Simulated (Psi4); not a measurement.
Input for Psi4:
```
memory 2 GB

molecule mol {
0 2
  C     0.007376   -0.542581   -0.035516
  O    -0.023996    0.767211    0.026174
  H     1.056498   -0.912751    0.044622
  H    -0.435222   -0.988122    0.886279
  H    -0.473558   -0.981330   -0.927194
}

set basis 6-31g*
set reference uks

energy('blyp')
print_variables()
```

Problem. Estimate the number of basis functions that BLYP/6-31G* (Psi4 1.11) returns for this input.

Solution. 36

Problem. Estimate the total energy that BLYP/6-31G* returns for this input.

Solution. -115.0085 Eh

Problem. Estimate the dipole moment that BLYP/6-31G* returns for this input.

Solution. 1.97 D

These values belong to the state on which the SCF converged, which isn't shown to be the lowest.
